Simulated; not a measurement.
Relaxation of C3H7BFN (13 atoms, charge 0, multiplicity 1), to a largest force component of 0.015 eV/Å in at most 40 steps.

Computed with RKS PBE0/6-31G.

```xyz
13
Properties=species:S:1:pos:R:3:forces:R:3
B -1.210 -1.083 -0.112 0.27 1.40 0.91
C -0.017 -0.079 -0.420 -0.13 -1.41 -0.75
C -0.147 0.332 -1.860 1.20 -0.73 -2.67
F -0.105 1.096 0.319 -0.29 1.44 1.25
C 1.316 -0.701 -0.159 2.89 -1.59 1.30
N 1.735 -0.932 1.049 -1.33 0.39 -0.29
H -1.356 -2.042 -0.727 0.02 -1.09 -0.65
H -2.011 -0.753 0.707 -0.06 -0.06 0.04
H -0.020 -0.576 -2.578 -0.39 1.39 1.22
H 0.685 1.037 -2.162 -0.85 -0.48 0.47
H -1.104 0.817 -2.078 0.04 -0.03 0.04
H 1.994 -0.989 -1.011 -0.99 0.38 0.11
H 2.640 -1.378 1.278 -0.37 0.37 -0.98
```

Q: Where does it end, and by what steps?

A: It converged. Limits of this set-up: no polarisation functions. After 25 steps the energy has fallen by 1.140 eV; H13 moved furthest, 1.38 Å. Joined: B1–N6.

| step | energy less start (eV) | largest force component (eV/Å) | accepted |
| --- | --- | --- | --- |
| 0 | 0.0000 | 2.895 | yes |
| 1 | -0.3344 | 1.046 | yes |
| 2 | -0.3620 | 0.990 | yes |
| 3 | -0.3968 | 0.335 | yes |
| 4 | -0.4136 | 0.259 | yes |
| 5 | -0.4178 | 0.060 | yes |
| 6 | -0.4194 | 0.060 | yes |
| 7 | -0.4233 | 0.324 | yes |
| 8 | -0.4268 | 0.439 | yes |
| 9 | -0.4317 | 1.342 | yes |
| 10 | -0.4946 | 0.848 | yes |
| 11 | -0.5405 | 0.438 | yes |
| 12 | -0.5881 | 0.660 | yes |
| 13 | -0.6392 | 0.627 | yes |
| 14 | -0.7153 | 0.836 | yes |
| 15 | -0.8737 | 1.101 | yes |
| 16 | -1.0472 | 1.577 | yes |
| 17 | -1.0990 | 1.402 | yes |
| 18 | -1.1274 | 0.366 | yes |
| 19 | -1.0696 | 0.954 | no |
| 20 | -1.1386 | 0.135 | yes |
| 21 | -1.1395 | 0.032 | yes |
| 22 | -1.1397 | 0.047 | yes |
| 23 | -1.1400 | 0.034 | yes |
| 24 | -1.1402 | 0.020 | yes |
| 25 | -1.1403 | 0.011 | yes |

```xyz
13
Properties=species:S:1:pos:R:3
B -0.643 -1.145 0.240
C 0.023 0.155 -0.573
C -0.138 0.262 -2.073
F -0.183 1.470 -0.018
C 1.360 -0.368 -0.094
N 0.969 -1.453 0.484
H -1.167 -2.014 -0.414
H -1.175 -0.883 1.288
H 0.055 -0.702 -2.554
H 0.530 1.019 -2.502
H -1.170 0.545 -2.297
H 2.377 0.017 -0.160
H 1.562 -2.153 0.919
```

Whether the end is a true minimum wasn't checked by a vibrational analysis.

Time of the run: 3.3 min on 1 thread of Arm Neoverse N1, on a shared host, peak memory 0.17 GiB.
